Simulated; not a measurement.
The aim was a calculation of formic acid (CH2O2), singlet, at a GFN2-xTB geometry with CCSD/3-21G.

Here is a job for the program.
Input:
```yaml
crystal:
  periodic: [false, false, false]
  atoms:
    - {symbol: O, position_ang: [-1.01613456, -0.43506422, 0.00008010]}
    - {symbol: C, position_ang: [-0.00172708, 0.41293984, -0.00731108]}
    - {symbol: O, position_ang: [1.15287091, 0.11408067, 0.00661676]}
    - {symbol: H, position_ang: [-0.69904529, -1.35443854, 0.01870322]}
    - {symbol: H, position_ang: [-0.38448302, 1.44466792, -0.02841162]}
basis:
  gaussian:
    orbital: 3-21G.json
magnetization: {spin_polarized: false}
correlation: {method: ccsd}
```
The basis file holds 3-21G in the JSON format of the Basis Set Exchange.

It wrote (shortened):

```
Error: YAML parse error: error: line 11 column 5: unknown field `orbital`, expected one of orbitals, fitting, final_grid, nuclear_model, ghost_atoms, point_charges, symmetry_tolerance_ang, pivot_positions_ang, initial_orbitals, maximum_overlap, occupation
  --> <input>:11:5
   |
 9 | basis:
10 |   gaussian:
11 |     orbital: 3-21G.json
   |     ^ unknown field `orbital`, expected one of orbitals, fitting, final_grid, nuclear_model, ghost_atoms, point_charges, symmetry_tolerance_ang, pivot_positions_ang, initial_orbitals, maximum_overlap, occupation
12 | magnetization: {spin_polarized: false}
13 | correlation: {method: ccsd}
   |
```

Problem. Find the mistake and give the fix.

Solution. A key is misspelt. The program stops before any SCF cycle: `Error: YAML parse error: error: line 11 column 5: unknown field 'orbital', expected one of orbitals, fitting, final_grid, nuclear_model, ghost_atoms, point_charges, symmetry_tolerance_ang, pivot_positions_ang, initial_orbitals, maximum_overlap, occupation`. Mend: orbitals.
```diff
   gaussian:
-    orbital: 3-21G.json
+    orbitals: 3-21G.json
 magnetization: {spin_polarized: false}
```
The mended run converges to -188.03512 Eh.
